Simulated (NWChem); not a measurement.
System: AlH2SClF2; SMILES of its parts S.[F][Al]([Cl])[F]

The following NWChem deck was run.

```
start job
memory heap 200 mb stack 900 mb global 1100 mb
geometry units angstroms noautoz
  Al     0.604294     0.266181    -0.013159
  F      1.423875     0.089022    -1.442657
  F      1.427962    -0.118641     1.375399
  Cl    -0.892808     1.755272     0.128334
  S     -0.830504    -1.780090    -0.192915
  H      0.123030    -2.706723     0.043727
  H     -1.304638    -1.811989     1.070227
end
basis spherical
  Al library 6-31g*
  F library 6-31g*
  Cl library 6-31g*
  S library 6-31g*
  H library 6-31g*
end
dft
  xc r2scan0
  iterations 150
  mulliken
end
task dft energy
```

All runs use the structure optimised with B3LYP/6-31G* (spherical d).

Task: What results follow from this input? (r2SCAN0/6-31G* (spherical d).) Quantities: energy (Ha); highest occupied level (eV); orbital gap (eV); dipole (D).

Result: The energy (Ha) is -1301.68 and the highest occupied level (eV) is -9.24. The orbital gap (eV) is 8.42 and the dipole (D) is 5.16.
